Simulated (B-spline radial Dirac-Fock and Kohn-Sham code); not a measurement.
Core and valence levels of Mt⁶⁴⁺

System: the Mt⁶⁴⁺ ion in the configuration [Kr] 4d9 (predicted ground configuration); nuclear rms radius 6.0196 fm (A = 277).

Model: Dirac-Fock energy differences between relaxed states, corrected for Breit and QED terms. Program: an atomic code on a B-spline grid. The model has no electron correlation. Energies are counted from the vacuum level. Subshells whose hole state is unreliable or did not converge are left out.

All terms are in eV, carry their sign (relaxation lowers the binding energy) and add up to the binding energy; ⟨r⟩ is the mean radius of the orbital in the initial state.

| subshell | −ε (Koopmans) | relaxation | Gaunt | retardation | QED | binding energy | ⟨r⟩ (bohr) |
| --- | --- | --- | --- | --- | --- | --- | --- |
| 1s | 182513.0 | -86.04 | -985.93 | 95.73 | -477.27 | 181059.5 | 0.010 |
| 2s | 39765.1 | -36.01 | -136.84 | 11.85 | -89.32 | 39514.8 | 0.042 |
| 2p1/2 | 38717.8 | -43.44 | -224.04 | 17.22 | -16.68 | 38450.8 | 0.033 |
| 2p3/2 | 29411.4 | -32.81 | -126.52 | 33.18 | -13.34 | 29271.9 | 0.046 |
| 3s | 13301.6 | -10.79 | -31.57 | 3.05 | -20.74 | 13241.5 | 0.111 |
| 3p1/2 | 12817.6 | -12.38 | -49.05 | 2.99 | -4.50 | 12754.7 | 0.103 |
| 3p3/2 | 10518.9 | -8.96 | -27.79 | 7.49 | -4.12 | 10485.6 | 0.125 |
| 3d3/2 | 9792.8 | -11.61 | -20.97 | 2.04 | 1.09 | 9763.4 | 0.107 |
| 4s | 6022.7 | -1.94 | -10.45 | 1.16 | -6.67 | 6004.8 | 0.228 |
| 4p1/2 | 5793.2 | -2.18 | -15.65 | 1.08 | -1.38 | 5775.1 | 0.223 |
| 4p3/2 | 5038.4 | -1.54 | -8.78 | 2.59 | -1.38 | 5029.2 | 0.255 |
| 4d | 4614.6 | -1.68 | -5.44 | 0.88 | 0.13 | 4608.5 | 0.252 |

For the deepest level, K (1s), the Breit terms make up -0.492 % of the binding energy, QED -0.264 % and orbital relaxation -0.048 %.

Spin-orbit splittings: 2p 9178.9 eV, 3p 2269.1 eV, 4p 745.8 eV.

Going to the tabulated ground configuration of the next ion removes an electron from N4,5 (4d), computed at 4608.5 eV. NIST lists 4551 ± 24 eV as the ionisation energy of this species (theoretical), -57.53 eV from the computed value. Where a p, d or f shell is open in either ion the computed value averages over both j values and all terms, while the table refers to the lowest levels; that difference holds spin-orbit splitting (largest in heavy or highly charged ions), term energies where several electrons share open shells, and correlation, and it can reach 10 % or more.
